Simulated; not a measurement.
Task: Coulomb parameter of the 5f shell of the einsteinium ion Es+ in the model configuration [Rn] 5f9.5 7s1 7p1.5, as a second difference U = [E(n + 1) + E(n - 1) - 2 E(n)] / (1)^2 with all orbitals relaxed. "Bare": the charge of the atom changes with n. "Screened": the 7p shell takes up the change at fixed total charge, which measures U(5f,5f) + U(7p,7p) - 2 U(5f,7p). Calculated with a radial shooting solver on a logarithmic mesh with Libxc functionals: Dirac Kohn-Sham, PBE, spin-unpolarised, spherical densities, point nucleus; open shells are shared between the two j in proportion to 2j + 1. Estimate both.

Result: U(bare) = 13.705 eV, U(screened by 7p) = 6.297 eV, against the Slater integral F0(5f,5f) = 22.602 eV with frozen orbitals.

Run times: 5 timed runs behind this took 0.22 to 0.24 s of wall time each (median 0.23 s), on one thread of Arm Neoverse V2. The hosts were shared, so the times are rough.
